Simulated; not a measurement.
Problem. These are the eigenvalues of the occupied orbitals of an atom or ion with whole-number occupations (eV). Method: Dirac Kohn-Sham, BLYP, spin-unpolarised, spherical densities, finite nucleus; Fermi nuclear charge, rms radius of each element as measured or else 0.836 A^(1/3) + 0.57 fm; computed with a radial shooting solver on a logarithmic mesh with Libxc functionals.

1s1/2: -122007.4
2s1/2: -23078.46
2p1/2: -22302.74
2p3/2: -18040.90
3s1/2: -5960.671
3p1/2: -5601.238
3p3/2: -4613.737
3d3/2: -4038.296
3d5/2: -3840.279
4s1/2: -1630.754
4p1/2: -1466.495
4p3/2: -1206.069
4d3/2: -942.9988
4d5/2: -895.3973
4f5/2: -549.3302
4f7/2: -536.6814
5s1/2: -461.2435
5p1/2: -395.9824
5p3/2: -331.9966
5d3/2: -235.2848
5d5/2: -225.5303
6s1/2: -162.6275
6p1/2: -140.7194
5f5/2: -119.9056

Which element is it, and in what charge state? The configuration may be excited. Open shells, if any, fill j = l - 1/2 first.

Solution. Z = 94, plutonium, charge +9: Pu9+ in [Hg] 5f3 6p2. The list shows which subshells hold electrons but not how many an open one holds; the 1s level, -4483.7 hartree, gives Z - s = 94.7 by -(Z - s)^2/2, which with screening and relativity narrows Z to a few neighbours, and the depths of the outer levels then fix element, charge and occupations together.

The run behind this took 0.19 s (wall time) on one thread (processor not recorded).
